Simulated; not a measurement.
Pu2+, 92 electrons, occupied as [Hg] 5f7 6p5 (not the ground configuration).

Method: Dirac Kohn-Sham, PBEsol, spin-unpolarised, spherical densities, finite nucleus; open shells fill j = l - 1/2 first; Fermi nuclear charge, rms radius 5.8948 fm; computed with a radial shooting solver on a logarithmic mesh with Libxc functionals.

Energy parts (hartree):
total: -29661.2487
kinetic: 36690.5658
electron-nucleus: -76864.9037
Hartree: 11003.8318
exchange-correlation: -490.7425

Orbitals (lengths in bohr, moments of r in powers of bohr):
\begin{tabular}{lrrrr}
orbital & occ. & eigenvalue (hartree) & <1/r> & small-component weight \\ \hline
1s1/2 & 2 & -4477.606 & 127.2 & 1.34e-01 \\
2s1/2 & 2 & -843.4694 & 32.33 & 3.17e-02 \\
2p1/2 & 2 & -815.0125 & 32.34 & 3.19e-02 \\
2p3/2 & 4 & -658.5072 & 23.36 & 2.67e-02 \\
3s1/2 & 2 & -214.6273 & 11.74 & 1.09e-02 \\
3p1/2 & 2 & -201.4348 & 11.66 & 1.09e-02 \\
3p3/2 & 4 & -165.1741 & 9.285 & 9.36e-03 \\
3d3/2 & 4 & -144.0383 & 9.191 & 9.26e-03 \\
3d5/2 & 6 & -136.7645 & 8.721 & 8.88e-03 \\
4s1/2 & 2 & -55.58937 & 5.038 & 3.99e-03 \\
4p1/2 & 2 & -49.56063 & 4.932 & 3.90e-03 \\
4p3/2 & 4 & -40.00144 & 4.115 & 3.31e-03 \\
4d3/2 & 4 & -30.34093 & 3.938 & 3.10e-03 \\
4d5/2 & 6 & -28.59389 & 3.773 & 2.96e-03 \\
4f5/2 & 6 & -15.87831 & 3.515 & 2.62e-03 \\
4f7/2 & 8 & -15.41455 & 3.453 & 2.56e-03 \\
5s1/2 & 2 & -12.70113 & 2.251 & 1.31e-03 \\
5p1/2 & 2 & -10.31376 & 2.140 & 1.22e-03 \\
5p3/2 & 4 & -7.99221 & 1.833 & 1.01e-03 \\
5d3/2 & 4 & -4.48457 & 1.608 & 8.05e-04 \\
5d5/2 & 6 & -4.14111 & 1.544 & 7.58e-04 \\
5f5/2 & 6 & -0.53041 & 0.9642 & 3.24e-04 \\
5f7/2 & 1 & -0.49466 & 0.9318 & 3.05e-04 \\
6s1/2 & 2 & -2.24436 & 0.9328 & 3.08e-04 \\
6p1/2 & 2 & -1.56387 & 0.8222 & 2.43e-04 \\
6p3/2 & 3 & -1.20692 & 0.6943 & 1.81e-04 \\
\end{tabular}

The highest occupied level is 5f7/2 at -13.460 eV. The electron density at the nucleus is 7.234e+06 e/bohr^3. The density falls to 0.001 e/bohr^3 at r = 3.81 bohr. Summed over all electrons, <r^2> = 56.94 bohr^2, which gives a Langevin (diamagnetic) susceptibility term of -45.1 x 10^-6 cm^3/mol.

The run behind this took 0.3 s on one thread (processor not recorded).
